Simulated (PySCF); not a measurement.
ClSi, SMILES [Si]Cl (connectivity only; charge and spin as stated), charge +1, multiplicity 1. Heavy atoms are numbered as in [Si:1][Cl:2].

Geometry: PBE-D3(BJ)/def2-TZVPD.

Calculation: B3LYP/def2-TZVPD (PySCF).

ESP charges are fitted to the potential on shells at 1.4 to 2.0 van der Waals radii. Atomic charges (e), one atom of each kind:

| atom | meta-Löwdin | ESP fit | IAO |
|---|---|---|---|
| Si1 | 0.95 | [?] | 1.00 |
| Cl2 | 0.05 | [?] | 0.00 |

### Question
Fill in the missing entries. (An estimate is asked for; the answer gives what the named calculation found.)

### Answer

- Si1, ESP fit: 0.81
- Cl2, ESP fit: 0.19
